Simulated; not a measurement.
Question: Coherent X-ray form factor from a spherical all-electron density. All-electron calculation, Dirac Kohn-Sham, Slater X-alpha with alpha = 0.904, spin-unpolarised, spherical densities, finite nucleus; Fermi nuclear charge, rms radius of each element as measured or else 0.836 A^(1/3) + 0.57 fm. Program: a radial shooting solver on a logarithmic mesh with Libxc functionals.

| sin(theta)/lambda (1/angstrom) | f0 (electrons) |
|---|---|
| 0.05 | 96.081 |
| 0.1 | 93.484 |
| 0.15 | 89.630 |
| 0.2 | 85.045 |
| 0.25 | 80.208 |
| 0.3 | 75.469 |
| 0.4 | 66.976 |
| 0.5 | 60.014 |
| 0.6 | 54.319 |
| 0.8 | 45.513 |
| 1 | 38.975 |
| 1.25 | 32.725 |
| 1.5 | 27.697 |
| 2 | 20.149 |

The species is in the configuration that NIST lists as its ground one. Which atom or ion scatters so?

Answer: The einsteinium ion Es2+, [Rn] 5f11. Extrapolating in s^2 from the first two rows gives f0(0) = 96.9, near the electron count 97; among species with that count, the fall with angle is slower the higher Z, and the table is that of Z = 99; from so few rows the species is fixed only to a neighbour or two.

The calculation behind this took 0.15 s on one thread (processor not recorded).
